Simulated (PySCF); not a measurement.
**Nuclear quadrupole coupling in `CCC[AsH][SiH3]`**

C₃H₁₁AsSi.
Atom-mapped SMILES: `[CH3:1][CH2:2][CH2:3][AsH:4][SiH3:5]` (hydrogens: H6, H7, H8 on C1; H9, H10 on C2; H11, H12 on C3; H13 on As4; H14, H15, H16 on Si5)

Structure used (PBE0-D3(BJ)/def2-SVP), in Å, numbered top down from 1:
```xyz
16
C3H11AsSi angstrom
C     -2.354    0.227    0.085
C     -1.264   -0.521    0.836
C     -0.355   -1.367   -0.046
As     0.576   -0.322   -1.471
Si     1.919    0.977   -0.016
H     -1.934    0.954   -0.629
H     -2.989   -0.466   -0.491
H     -3.006    0.783    0.776
H     -0.655    0.197    1.415
H     -1.727   -1.183    1.589
H      0.396   -1.894    0.561
H     -0.944   -2.132   -0.579
H      1.704   -1.332   -1.670
H      2.407    0.191    1.162
H      1.135    2.145    0.492
H      3.095    1.497   -0.779
```

Field gradients from the PBE0/pcSseg-1 density (PySCF, non-relativistic), principal values in atomic units, ordered |Vxx| ≤ |Vyy| ≤ |Vzz|:

```
atom     Vxx     Vyy      Vzz
 As4  0.8115  1.4526  -2.2641
```

Find the asymmetry η = (Vxx − Vyy)/Vzz and the couplings χ = eQV/h (234.96 MHz × Q in barn × V in au), with Q(75As) = 0.314 b.

```json
{"atom": "As4", "environment": "arsenic bonded to C, Si and H", "nucleus": "75As", "η": "0.28", "χzz (MHz)": "-167.0", "χxx (MHz)": "59.9", "χyy (MHz)": "107.2"}
```

The tensor is traceless: Vxx + Vyy + Vzz = 0.

What is Vzz at As4 in SI units (1 au = 9.71736 × 10²¹ V/m²)?

-2.2641 au = -22.001 × 10²¹ V/m².

And the gradient at the other heavy atoms, for which no coupling is worked out here?

| atom | environment | Vzz (au) | η |
| --- | --- | --- | --- |
| C1 | methyl carbon | 0.043 | 0.05 |
| C2 | chain CH2 carbon | 0.054 | 0.87 |
| C3 | chain CH2 carbon | 0.147 | 0.35 |
| Si5 | SiH3 silicon | 0.165 | 0.07 |

What couplings would deuterons (Q(2H) = 0.00286 b) have in place of the hydrogens, at this geometry?

| atom | bonded to | bond length (Å) | Vzz (au) | η | χzz (kHz) |
| --- | --- | --- | --- | --- | --- |
| H6 | C1 | 1.102 | 0.2874 | 0.04 | 193 |
| H7 | C1 | 1.102 | 0.2898 | 0.03 | 195 |
| H8 | C1 | 1.100 | 0.2937 | 0.02 | 197 |
| H9 | C2 | 1.105 | 0.2809 | 0.03 | 189 |
| H10 | C2 | 1.104 | 0.2834 | 0.02 | 190 |
| H11 | C3 | 1.099 | 0.2931 | 0.02 | 197 |
| H12 | C3 | 1.103 | 0.2873 | 0.02 | 193 |
| H13 | As4 | 1.527 | 0.1521 | 0.08 | 102 |
| H14 | Si5 | 1.498 | 0.1398 | 0.01 | 94 |
| H15 | Si5 | 1.496 | 0.1410 | 0.00 | 95 |
| H16 | Si5 | 1.495 | 0.1413 | 0.01 | 95 |

Geometry: PBE0-D3(BJ)/def2-SVP, one conformer, isolated molecule. The calculation is non-relativistic, for arsenic too. With a basis this small, the couplings can be 20 % off.

Run time: the PBE0/pcSseg-1 NMR shielding run behind this (16 atoms in its input) took 42 s of wall time on one thread of Arm Neoverse N1, with a peak memory of 0.95 GiB. The host was shared, so the time is rough.
